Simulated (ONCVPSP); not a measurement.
## Plane-wave convergence, ONCV potential for hydrogen

hydrogen, optimised norm-conserving Vanderbilt (ONCV), made with ONCVPSP 4.0.1 (PBE, scalar-relativistic). Core none, reference 1s1. Waves: 1s: rc 1.35 bohr, ncon 4, nbas 8, qcut 5.1 1/bohr, 2 projectors, debl 0.4 Ha; p scattering state at 0.14 Ha: rc 1.20 bohr, ncon 4, nbas 9, qcut 5.9 1/bohr, 2 projectors, debl 3.2 Ha. Local part: polynomial inside 1.00 bohr (lpopt 5, dvloc0 0 Ha). Core correction: none.

For each optimised wave give the share of its norm inside rc, the residual kinetic energy above qcut (Ha) and the cutoffs (Ha) for errors of 10, 1, 0.1 and 0.01 mHa per electron.

```tsv
wave	norm inside rc	residual KE	10 mHa	1 mHa	0.1 mHa	0.01 mHa
1s	0.464	3.8e-04	6.3	11.0	31.1	90.8
s projector 2	0.111	1.5e-04	4.5	9.3	14.0	41.0
p projector 1	0.014	1.4e-06	0.8	2.4	6.1	12.0
p projector 2	0.120	2.1e-04	7.0	12.2	19.1	38.7
```

The occupied waves need 11 Ha and 31 Ha for 1 and 0.1 mHa.

Run time: the ONCVPSP run behind this took 1.6 s (wall time) on one thread (processor not recorded).
